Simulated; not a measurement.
F4V, charge +1, quintet, geometry from GFN2-xTB of the parent state (such geometries of metal compounds can be far from the true shape) (the multiplicity is a formal guess); the program with HF/STO-3G.

The input:
Input:
```yaml
crystal:
  periodic: [false, false, false]
  atoms:
    - {symbol: V, position_ang: [-0.00000000, -0.00000000, -0.00000000]}
    - {symbol: F, position_ang: [1.05787016, 0.73619422, -0.92212232]}
    - {symbol: F, position_ang: [0.75522470, -0.97142821, 0.99867095]}
    - {symbol: F, position_ang: [-0.99429019, -0.84029363, -0.90370040]}
    - {symbol: F, position_ang: [-0.81880467, 1.07552761, 0.82715177]}
basis:
  gaussian:
    orbitals: STO-3G
hamiltonian:
  xc: hf
total_charge: 1
magnetization: {spin_polarized: true, initial_magnetization: 4}
```

Question: What does the program print? Leave out banner, timings and long lists.

Answer: 
```
Functional definition: HF
540 factors; integrals over basis functions are off by at most 5.2e-4 eV
mean field evaluation 1: about -36048.4027 eV, gradient 1.6e1 eV
mean field evaluation 2: about -36048.6331 eV, gradient 1.6e1 eV
mean field evaluation 4: about -36052.3913 eV, gradient 5.1e0 eV
mean field evaluation 8: about -36053.5541 eV, gradient 1.2e0 eV
mean field evaluation 16: about -36054.2300 eV, gradient 8.7e-2 eV
mean field evaluation 32: about -36048.4516 eV, gradient 1.5e1 eV
mean field evaluation 64: about -36054.1045 eV, gradient 1.4e-1 eV
mean field evaluation 96: about -36054.1966 eV, gradient 9.7e-2 eV
mean field evaluation 128: about -36054.0994 eV, gradient 1.4e-1 eV
mean field evaluation 160: about -36053.3124 eV, gradient 7.8e-1 eV
mean field evaluation 192: about -36054.0353 eV, gradient 6.7e-1 eV
mean field evaluation 224: about -36053.3336 eV, gradient 3.5e0 eV
mean field evaluation 256: about -36052.4123 eV, gradient 3.0e0 eV
mean field evaluation 288: about -36054.2313 eV, gradient 2.7e-2 eV
mean field evaluation 320: about -36053.9521 eV, gradient 2.5e-1 eV
mean field -36054.23134309 eV, -1324.9685634229 hartree, gradient 8.6e-6 eV, S^2 6.005005; 6 other end points of the search recorded, 0 dependent functions left out
reference -36054.23134309 eV, -1324.9685634229 hartree; 31, 27 occupied and 7, 11 virtual orbitals, 540 factors
Total energy: -36054.23134309 eV, -1324.9685634229 hartree
```
